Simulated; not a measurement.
Reactions of C$_{4}$H$_{10}$Ge, SMILES `C[CH2][Ge][CH2]C`.

Gas-phase electronic energies from the program, PBE0-D4/def2-TZVP geometries. CCSD(T)/CBS adds triple-zeta CCSD(T) − MP2 to the extrapolated MP2 energy (def2 sets, frozen cores). This one scheme is used for every species, atoms too. Open shells (•) are unrestricted, without spin–orbit coupling. Spin–orbit coupling would lower the free atoms: a little for C; clearly for Ge. For Ge outer-core shells are correlated without core-valence functions, so the limit isn't a true one: a few kJ/mol of doubt a bond, and 10 to 20 or more in all where bonds break to atoms. Scalar relativity is left out up to krypton. One conformer a species, not always the lowest.

```json
{"reaction": "`C[CH2][Ge][CH2]C` + `O[SiH3]` → `CCO[SiH3]` + `C[CH2][GeH]`", "MP2/CBS(def2) (kcal/mol)": "19.0"}
{"reaction": "`C[CH2][Ge][CH2]C` + H–F → `C[CH2][Ge][F]` + `CC`", "MP2/CBS(def2) (kcal/mol)": "-30.8"}
{"reaction": "`C[CH2][Ge][CH2]C` + `OB(O)S` → `CCSB(O)O` + `C[CH2][GeH]`", "MP2/CBS(def2) (kcal/mol)": "6.7"}
{"reaction": "`C[CH2][Ge][CH2]C` → `C[CH2][GeH]` + `C=C`", "MP2/CBS(def2) (kcal/mol)": "35.7"}
{"reaction": "`C[CH2][Ge][CH2]C` + H₂O → `C[CH2][Ge][OH]` + `CC`", "MP2/CBS(def2) (kcal/mol)": "-25.6"}
{"reaction": "`C[CH2][Ge][CH2]C` + NH₃ → `C[CH2][Ge][NH2]` + `CC`", "MP2/CBS(def2) (kcal/mol)": "-23.8"}
{"reaction": "`C[CH2][Ge][CH2]C` + HCl → `C[CH2][Ge][Cl]` + `CC`", "MP2/CBS(def2) (kcal/mol)": "-36.8"}
{"reaction": "`C[CH2][Ge][CH2]C` + CH₃OH → `C[CH2][Ge][O]C` + `CC`", "MP2/CBS(def2) (kcal/mol)": "-28.4"}
{"reaction": "`C[CH2][Ge][CH2]C` + `SS` → `CCSS` + `C[CH2][GeH]`", "MP2/CBS(def2) (kcal/mol)": "4.1"}
{"reaction": "`C[CH2][Ge][CH2]C` → 4 C• + Ge• + 10 H•", "MP2/CBS(def2) (kcal/mol)": "1340.7"}
```

Give the CCSD(T)/CBS values in the same order. (An estimate is asked.)

The calculation gave: 16.3, -31.8, 6.1, 31.8, -25.9, -23.6, -36.4, -28.1, 3.9, 1333.5 kcal/mol.

Largest T1 diagnostic: 0.014, for `C[CH2][Ge][O]C`.

Wall-clock times of runs on species here (2 to 15 atoms): PBE0-D4/def2-TZVP relaxation (20 runs), 0.65 to 42 s each on 2 to 4 threads, plus one NVIDIA H100 GPU for 3 of the runs; PBE0-D4/def2-TZVP vibrational analysis (19 runs), 0.8 s to 3.3 min each on 2 to 4 threads, plus one NVIDIA H100 GPU for 2 of the runs. They ran on various AMD EPYC, Arm Neoverse and Intel Xeon processors (where recorded). Some hosts and some GPUs were shared, and the program was a development build.
